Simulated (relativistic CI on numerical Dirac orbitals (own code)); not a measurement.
Electric-dipole lines of Cm⁵⁸⁺

These numbers are calculated, not measured: Dirac-Coulomb-Breit CI, orbitals from a KLI potential per configuration, QED by a radiative potential, unscaled Slater integrals (own radial code, finite nucleus).

Configuration list (outside the closed core [Ar] 3d10): 4s2.4p6.4d2, 4s2.4p6.4d.4f, 4s2.4p5.4d3, 4s2.4p5.4d2.4f, 4s.4p6.4d3, 4s.4p6.4d2.4f, 4s2.4p6.4f.5s, 4s2.4p6.4d.5s, 4s2.4p6.4d.5p, 4s2.4p6.4f2, 4s2.4p5.4f3, 4s.4p6.4f3, 4s2.4p6.4f.5p, 4s2.4p5.4f2.5p, 4s.4p6.4f2.5p. Double excitations out of closed p, d and f shells are left out; levels of such configurations are missing from the list, as are those of other unlisted configurations, and high levels can miss mixing partners.

| λ vac (nm) | Lower | Upper | A (s⁻¹) | log gf | S velocity/length |
| --- | --- | --- | --- | --- | --- |
| 1.8698 | 4s2.4p6.4d2 3F_2 [1] | 4s2.4p5.4d3 3D°_1 [150] | 1.48e+13 | 0.37 | 0.87 |
| 1.9088 | 4s2.4p6.4d2 3P_0 [2] | 4s2.4p5.4d3 3D°_1 [150] | 6.43e+12 | 0.02 | 0.81 |
| 1.9491 | 4s2.4p6.4d2 3F_2 [1] | 4s2.4p5.4d3 3F°_2 [133] | 9.29e+12 | 0.42 | 0.87 |
| 3.1113 | 4s2.4p6.4d2 3F_2 [1] | 4s2.4p6.4d.4f 3G°_3 [51] | 5.62e+12 | 0.76 | 0.88 |
| 3.1635 | 4s2.4p6.4d2 3F_3 [3] | 4s2.4p6.4d.4f 3D°_3 [84] | 1.79e+12 | 0.27 | 0.85 |
| 3.1700 | 4s2.4p6.4d2 3P_0 [2] | 4s2.4p5.4d3 3D°_1 [59] | 2.86e+12 | 0.11 | 0.87 |
| 3.1726 | 4s2.4p6.4d2 3F_3 [3] | 4s2.4p6.4d.4f 3G°_4 [83] | 2.65e+12 | 0.56 | 0.89 |
| 3.1752 | 4s2.4p6.4d2 3F_3 [3] | 4s2.4p6.4d.4f 1F°_3 [82] | 6.05e+11 | -0.19 | 0.82 |
| 3.1890 | 4s2.4p6.4d2 3P_2 [4] | 4s2.4p6.4d.4f 3D°_2 [87] | 2.96e+12 | 0.35 | 0.86 |
| 3.1903 | 4s2.4p6.4d2 3P_1 [5] | 4s2.4p6.4d.4f 3P°_1 [89] | 3.20e+12 | 0.17 | 0.86 |
| 3.2079 | 4s2.4p6.4d2 3P_1 [5] | 4s2.4p6.4d.4f 3D°_2 [87] | 1.23e+12 | -0.02 | 0.86 |
| 3.2110 | 4s2.4p6.4d2 3P_2 [4] | 4s2.4p6.4d.4f 3D°_3 [84] | 1.78e+12 | 0.29 | 0.87 |
| 3.2242 | 4s2.4p6.4d2 1G_4 [6] | 4s2.4p6.4d.4f 1H°_5 [86] | 2.96e+12 | 0.71 | 0.93 |
| 3.2409 | 4s2.4p6.4d2 1G_4 [6] | 4s2.4p6.4d.4f 3G°_4 [83] | 2.01e+12 | 0.45 | 0.80 |
| 3.2702 | 4s2.4p6.4d2 1G_4 [6] | 4s2.4p6.4d.4f 3G°_5 [81] | 4.91e+11 | -0.06 | 0.91 |
| 3.2711 | 4s2.4p6.4d2 3F_2 [1] | 4s2.4p6.4d.4f 3F°_2 [37] | 3.04e+12 | 0.39 | 0.86 |
| 3.2825 | 4s2.4p5.4d3 3F°_3 [13] | 4s2.4p5.4d2.4f 3G_4 [126] | 2.11e+12 | 0.49 | 0.96 |
| 3.2846 | 4s2.4p5.4d3 5D°_1 [11] | 4s2.4p5.4d2.4f 5F_2 [122] | 1.99e+12 | 0.21 | 0.90 |
| 3.2975 | 4s2.4p5.4d3 3D°_2 [10] | 4s2.4p5.4d2.4f 3F_3 [117] | 1.82e+12 | 0.32 | 0.96 |
| 3.3132 | 4s2.4p5.4d3 3G°_5 [19] | 4s2.4p5.4d2.4f 3I_6 [197] | 1.16e+12 | 0.39 | 0.92 |
| 3.3134 | 4s2.4p5.4d3 3G°_3 [21] | 4s2.4p5.4d2.4f 3H_4 [198] | 1.41e+12 | 0.32 | 0.88 |
| 3.4347 | 4s2.4p6.4d2 3F_4 [7] | 4s2.4p5.4d3 3D°_3 [99] | 2.29e+12 | 0.45 | 0.81 |
| 3.4382 | 4s2.4p6.4d2 3F_3 [3] | 4s2.4p5.4d3 3D°_2 [75] | 1.46e+12 | 0.11 | 0.81 |
| 3.4512 | 4s2.4p6.4d2 1G_4 [6] | 4s2.4p5.4d3 1F°_3 [77] | 2.65e+12 | 0.52 | 0.84 |
| 3.4736 | 4s2.4p6.4d2 1D_2 [8] | 4s2.4p5.4d3 3D°_1 [100] | 1.94e+12 | 0.02 | 0.78 |
| 3.4778 | 4s2.4p6.4d2 3F_4 [7] | 4s2.4p5.4d3 3F°_4 [98] | 3.23e+12 | 0.72 | 0.78 |
| 3.4811 | 4s2.4p6.4d2 1D_2 [8] | 4s2.4p5.4d3 3D°_3 [99] | 1.11e+12 | 0.15 | 0.73 |
| 3.4868 | 4s2.4p6.4d2 3P_2 [4] | 4s2.4p5.4d3 3S°_1 [76] | 1.93e+12 | 0.02 | 0.74 |
| 3.4872 | 4s2.4p6.4d2 3F_3 [3] | 4s2.4p5.4d3 3F°_4 [74] | 4.85e+11 | -0.10 | 0.93 |
| 3.4944 | 4s2.4p6.4d2 3P_2 [4] | 4s2.4p5.4d3 3D°_2 [75] | 1.01e+12 | -0.04 | 0.78 |
| 3.5013 | 4s2.4p6.4d2 1S_0 [9] | 4s2.4p5.4d3 1P°_1 [101] | 2.26e+12 | 0.10 | 0.75 |
| 3.5084 | 4s2.4p6.4d2 3F_3 [3] | 4s2.4p5.4d3 3D°_2 [73] | 9.21e+11 | -0.07 | 0.77 |
| 3.5169 | 4s2.4p6.4d2 3F_2 [1] | 4s2.4p5.4d3 3D°_1 [35] | 1.71e+12 | -0.02 | 0.80 |
| 3.5319 | 4s2.4p6.4d2 3F_3 [3] | 4s2.4p5.4d3 1F°_3 [71] | 6.45e+11 | -0.07 | 0.80 |
| 3.5567 | 4s2.4p6.4d2 1D_2 [8] | 4s2.4p5.4d3 3P°_2 [97] | 2.37e+12 | 0.35 | 0.85 |
| 3.5632 | 4s2.4p6.4d2 1D_2 [8] | 4s2.4p5.4d3 3D°_3 [96] | 1.20e+12 | 0.20 | 0.86 |
| 3.5667 | 4s2.4p6.4d2 3F_3 [3] | 4s2.4p5.4d3 3F°_3 [68] | 7.08e+11 | -0.02 | 0.72 |
| 3.5699 | 4s2.4p6.4d2 1G_4 [6] | 4s2.4p5.4d3 3F°_4 [74] | 1.53e+12 | 0.42 | 0.70 |
| 3.5906 | 4s2.4p6.4d2 3P_1 [5] | 4s2.4p5.4d3 3D°_2 [73] | 1.16e+12 | 0.05 | 0.75 |
| 3.5913 | 4s2.4p6.4d2 3P_2 [4] | 4s2.4p5.4d3 1F°_3 [71] | 5.26e+11 | -0.15 | 0.81 |
| 3.6337 | 4s2.4p6.4d2 3F_2 [1] | 4s2.4p5.4d3 3F°_2 [32] | 5.38e+11 | -0.27 | 0.64 |
| 3.6372 | 4s2.4p6.4d2 3F_4 [7] | 4s2.4p6.4d.4f 3G°_5 [95] | 1.99e+12 | 0.64 | 0.92 |
| 3.6811 | 4s2.4p6.4d2 1G_4 [6] | 4s2.4p5.4d3 1H°_5 [66] | 4.54e+11 | 0.01 | 0.65 |
| 3.7058 | 4s2.4p6.4d2 3F_3 [3] | 4s2.4p5.4d3 3G°_4 [62] | 5.20e+11 | -0.02 | 0.77 |
| 3.7075 | 4s2.4p6.4d2 3F_2 [1] | 4s2.4p5.4d3 3G°_3 [29] | 4.48e+11 | -0.19 | 0.51 |

Terms are leading LS components. Brackets give the number of a level in order of energy, since labels repeat. The list gives strong lines, with weight on those to low levels, among the lowest 200 of 1718 levels, so that lines to higher ones, which can be the strongest, are missing. Levels whose partners in the same complex of configurations lie outside the list can be far off, and so can their lines. Rates are taken at the computed energies, electric ones in the length gauge. A velocity-to-length ratio far from 1 marks an uncertain rate.

At this charge energies of transitions that change n are usually good to better than 1 %, and those within a shell (Δn = 0) to a few per cent.

LS names give the leading component of a level, which can be under half, so a name can repeat, a term be missing and a line seem to break the LS rules.

Run time: the run behind this needed 2.1 s on one thread of Arm Neoverse N1. The host was shared with other jobs, which can slow a run.
